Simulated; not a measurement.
## Telling isomers of CH4Sn apart by their spectra

These gas-phase data were calculated for one isomer of CH4Sn at B3LYP-D3(BJ)/def2-SVP (harmonic, unscaled wavenumbers; equilibrium rotational constants with average atomic masses):

* rotational constants: 85.83, 9.026, 8.167 GHz
* all wavenumbers above 1500 cm⁻¹: 3277, 3152, 1939, 1928

Candidates:

(1) `[CH3][SnH]`, a singlet
(2) `[CH2]=[SnH2]`, a singlet

Assign the data to one candidate and say why.

Candidate (2). 2 modes lie between 1650 and 2000 cm⁻¹, one for each Sn–H bond, while (1) has 1.

The same quantities for all candidates:

```tsv
	rotational constants (GHz)	wavenumbers above 1500 cm⁻¹	E above the lowest, B3LYP-D3(BJ)/def2-SVP (kcal/mol)
(1)	78.32, 6.951, 6.651	3141, 3103, 3017, 1663	0.0
(2)	85.83, 9.026, 8.167	3277, 3152, 1939, 1928	40.2
```

Each candidate is one conformer. Atoms past krypton carry core potentials. Programs: an electronic-structure code.

Cost: 4 timed runs behind this (inputs of 6 atoms) took 5.7 to 30 s of wall time each, on one thread of Intel Xeon 6975P-C (Granite Rapids). The hosts were shared with other jobs. The program was a development build.
